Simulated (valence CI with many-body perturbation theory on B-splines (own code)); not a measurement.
At⁷¹⁺: what the settings do

Computed by configuration interaction combined with many-body perturbation theory (CI+MBPT): four valence electrons over a frozen Dirac-Fock core [Ne], radial functions for each j: 6 s, 6 p, 5 d, 3 f, 1 g, with the one-electron correlation potential Σ1 (screened to all orders), the two-electron term Σ2, the three-electron term Σ3, Breit, model QED; selected single and double excitations, second order for the rest, scaled by the run's own slope (own B-spline code, finite nucleus).

No measured spectrum was set against this ion. As an estimate, large intervals hold to a few tenths of a per cent, small ones and those within an open d or f shell to about a per cent.

The reference run has the lowest level (3s^2 3p1/2^2) J=0 and an ionisation energy of 9329.10 eV. Its largest variational space holds 10000 state functions.

Levels are named by their leading jj configuration (3d3/2^4 stands for four electrons in 3d with j = 3/2), which in mixed levels can hold well under half, so a name can repeat and another be missing.

Changed runs:
A. selection threshold (hartree) 2e-08 → 1e-06
B. Breit term on → off
C. correlating orbitals by l 3 3 3 2 1 → 2 2 3 3 0
D. factor on the speed of light 1 → 0.9 (bad on purpose)

Excitation energies of the reference run in cm⁻¹, and shifts in cm⁻¹:

| Level | Reference | A | B | C | D |
| --- | --- | --- | --- | --- | --- |
| (3s^2 3p1/2 3p3/2) J=1 | 5565140 | -0.2 | +66704 | -211 | +1895271 |
| (3s^2 3p1/2 3p3/2) J=2 | 5651740 | -0.4 | +73164 | +48 | +1893056 |
| (3s 3p1/2^2 3p3/2) J=2 | 7284780 | -0.3 | +17038 | -227 | +2020667 |
| (3s 3p1/2^2 3p3/2) J=1 | 7530760 | -0.4 | +23792 | -81 | +2000922 |
| (3s^2 3p1/2 3d3/2) J=2 | 7681310 | -1.0 | +81194 | +19 | +1929830 |
| (3s^2 3p1/2 3d3/2) J=1 | 8134450 | -0.8 | +62644 | +748 | +1975909 |
| (3s^2 3p1/2 3d5/2) J=2 | 9120040 | -1.0 | +102978 | +178 | +2242945 |
| (3s^2 3p1/2 3d5/2) J=3 | 9137790 | -0.9 | +113954 | +437 | +2245527 |
| (3s 3p1/2^2 3d3/2) J=1 | 9444220 | -0.7 | +17312 | -128 | +2059766 |
| (3s 3p1/2^2 3d3/2) J=2 | 9517640 | -0.9 | +22149 | +132 | +2063160 |
| (3s 3p1/2^2 3d5/2) J=3 | 10837500 | -0.9 | +54447 | +31 | +2371470 |
| (3s 3p1/2^2 3d5/2) J=2 | 10973200 | -1.7 | +50180 | +531 | +2379316 |
| Ionisation energy (eV) | 9329.10 | 0 | +17.16 | -0.07 | +280.34 |

Run times: 4 timed runs behind this needed 6.5 to 7.9 s of wall time each, on one thread of AMD EPYC 9R45 (Zen 5). The hosts were shared, so the times are rough.
